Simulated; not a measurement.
The numbers below are computed, except where a source is named.
Q: Ionisation ladder of berkelium, from Bk66+ to Bk87+. Each ion is in the ground configuration listed by NIST, and IE = E(next ion) - E(this ion). Level of theory: scalar-relativistic Kohn-Sham, exchange-only LDA, spin-polarised, spherical densities, point nucleus; open shells are filled with parallel spins first (spin-orbit coupling, left out, can overturn this in heavy ions) (a radial shooting solver on a logarithmic mesh with Libxc functionals).

species      configuration  IE, Delta-SCF (eV)  -e(HOMO) (eV)     HOMO  <r> HOMO (bohr)
Bk66+    [Ar] 3d10 4s2 4p1              4725.6         4689.5    4p up            0.277
Bk67+        [Ar] 3d10 4s2              5299.1         5262.7       4s            0.263
Bk68+        [Ar] 3d10 4s1              5391.4         5354.7    4s up            0.262
Bk69+            [Ar] 3d10              8596.0         8511.6       3d            0.125
Bk70+             [Ar] 3d9              8777.3         8692.4  3d down            0.124
Bk71+             [Ar] 3d8              8959.5         8874.2  3d down            0.124
Bk72+             [Ar] 3d7                   ?         9056.8  3d down            0.123
Bk73+             [Ar] 3d6              9325.7         9240.0  3d down            0.122
Bk74+             [Ar] 3d5                   ?         9472.9    3d up            0.122
Bk75+             [Ar] 3d4                   ?         9662.0    3d up            0.121
Bk76+             [Ar] 3d3              9941.5         9852.0    3d up            0.120
Bk77+             [Ar] 3d2             10132.6        10042.7    3d up            0.120
Bk78+             [Ar] 3d1             10324.0        10234.0    3d up            0.119
Bk79+                 [Ar]             11367.2        11290.6       3p            0.132
Bk80+         [Ne] 3s2 3p5             11537.3        11461.0  3p down            0.132
Bk81+         [Ne] 3s2 3p4             11704.6        11629.7  3p down            0.131
Bk82+         [Ne] 3s2 3p3             11923.1        11843.7    3p up            0.131
Bk83+         [Ne] 3s2 3p2                   ?        12017.2    3p up            0.130
Bk84+         [Ne] 3s2 3p1             12266.8        12189.0    3p up            0.130
Bk85+             [Ne] 3s2             13776.3        13703.5       3s            0.127
Bk86+             [Ne] 3s1             13970.2        13896.2    3s up            0.127
Bk87+                 [Ne]               29658          29446       2p           0.0491

Estimate the withheld Delta-SCF values.

A: Bk72+: 9142.4 eV (NIST 9050); Bk74+: 9561.5 eV (NIST 9420); Bk75+: 9751.1 eV (NIST 9880); Bk83+: 12096.4 eV (NIST 13090).

Timing: 23 timed runs behind this took 0.08 to 0.19 s of wall time each (median 0.13 s), on one thread (processor not recorded).
